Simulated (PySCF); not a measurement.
**Radial density of U⁸⁹⁺ (uranium, charge +89)**

M06, [He] 2s1, 2S determinant. Computed with PySCF 2.14 in an uncontracted even-tempered set (20 s from 80 bohr⁻², ratio 2; 9 p from 120 bohr⁻², ratio 2.2; 6 d from 360 bohr⁻², ratio 2.2; 5 f from 550 bohr⁻², ratio 2.2; 5 g from 820 bohr⁻², ratio 2.2; 4 h from 1200 bohr⁻², ratio 2.2), with the spin-free X2C one-electron Hamiltonian (Gaussian nucleus).

```
r (bohr)  4πr²ρ (e/bohr)  4πr²(ρα − ρβ)
  0.0127           92.53         1.5447
  0.0213           39.32         1.7624
  0.0359           20.88        15.4934
  0.0603           15.92        15.7868
   0.101           2.353         2.3524
   0.171         0.02039         0.0204
```

Densities and radii are taken from the X2C orbitals without a picture-change correction, which distorts them close to the nucleus.

Run time: the PySCF run behind this took 5.2 s of wall time on 2 threads of Arm Neoverse N1. The host was shared, so the time is rough. Work shared with other runs, such as the integrals, isn't counted.
